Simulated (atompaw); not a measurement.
# Scattering properties, PAW (atompaw) potential for gallium

| Item | Value |
| --- | --- |
| Element | Ga |
| Generator | atompaw 4.2.0.5 |
| Type | PAW |
| Functional | PBE |
| Relativity | scalar-relativistic |
| Frozen core | [Ne] |
| Valence charge | 21 |
| Reference configuration | 3s2 3p6 3d10 4s2 4p1 |
| Partial waves | 3s (bound): rc 1.10 bohr; 4s (bound): rc 1.30 bohr; 3p (bound): rc 0.90 bohr; 4p (bound): rc 1.40 bohr; 3d (bound): rc 1.55 bohr; 3d channel at 2.6 Ry: rc 1.55 bohr |
| Local potential | troulliermartins scheme with l = 3 at -0.5 Ry, radius 1.35 bohr |
| Core correction | smooth core density matched at 1.45 bohr |
| Augmentation charge | sinc compensation charge, radius 1.55 bohr; PAW radius 1.55 bohr; waves and projectors: custom polynom2 7 10 vanderbiltortho |

The phase is arctan(r·u′/u) with u = r·R(r), unwrapped; energies in Ry, scanned from -13 to 5 Ry. A pole is an energy at which the radial function vanishes at the test radius. The pseudo phase is shifted by a multiple of π to meet the all-electron one at the reference energy, and phase errors are pseudo minus all-electron; the curves can meet again beyond the range given. Levels narrower than the energy grid can be missing from the lists of poles.

Problem. For each channel, where are the poles, and over which energies does the pseudopotential scatter like the atom?

Solution.

| channel | radius (bohr) | reference energy (Ry) | poles, all-electron | poles, pseudo | unbroken range about the reference energy with phases within 0.05 rad | phase error 1 Ry above the reference energy (rad) |
| --- | --- | --- | --- | --- | --- | --- |
| s | 1.55 | -0.66 | -10.76 | -10.76 | the whole range | -0.002 |
| p | 1.55 | -0.19 | -7.05 | -7.05, 3.29 | below 1.3 | -0.012 |
| d | 1.55 | -1.41 | -0.85 | -0.85 | below 4.8 | +0.002 |

A Bessel basis up to 400 Ry misses an occupied level by 0.55 Ry, so cutoffs and ghosts were not judged.

Phases in the s channel:

| E (Ry) | all-electron | pseudo |
| --- | --- | --- |
| -13.00 | 1.353 | 1.353 |
| -12.52 | 1.341 | 1.340 |
| -12.04 | 1.320 | 1.319 |
| -11.56 | 1.271 | 1.270 |
| -11.08 | 0.742 | 0.740 |
| -10.60 | -1.655 | -1.655 |
| -10.12 | -1.731 | -1.732 |
| -9.64 | -1.759 | -1.759 |
| -9.16 | -1.776 | -1.776 |
| -8.68 | -1.789 | -1.790 |
| -8.20 | -1.802 | -1.802 |
| -7.72 | -1.814 | -1.815 |
| -7.24 | -1.826 | -1.827 |
| -6.76 | -1.839 | -1.840 |
| -6.28 | -1.854 | -1.854 |
| -5.80 | -1.869 | -1.870 |
| -5.32 | -1.887 | -1.888 |
| -4.84 | -1.907 | -1.909 |
| -4.36 | -1.931 | -1.932 |
| -3.88 | -1.959 | -1.960 |
| -3.40 | -1.993 | -1.994 |
| -2.92 | -2.035 | -2.036 |
| -2.44 | -2.088 | -2.089 |
| -1.96 | -2.157 | -2.158 |
| -1.48 | -2.250 | -2.251 |
| -1.00 | -2.380 | -2.381 |
| -0.52 | -2.567 | -2.567 |
| -0.04 | -2.834 | -2.834 |
| 0.44 | -3.182 | -3.184 |
| 0.92 | -3.550 | -3.555 |
| 1.40 | -3.855 | -3.863 |
| 1.88 | -4.075 | -4.084 |
| 2.36 | -4.228 | -4.237 |
| 2.84 | -4.336 | -4.346 |
| 3.32 | -4.415 | -4.425 |
| 3.80 | -4.475 | -4.486 |
| 4.28 | -4.522 | -4.534 |
| 4.76 | -4.560 | -4.573 |

Cost: the atompaw run behind this took 7.3 s of wall time on one thread (processor not recorded).
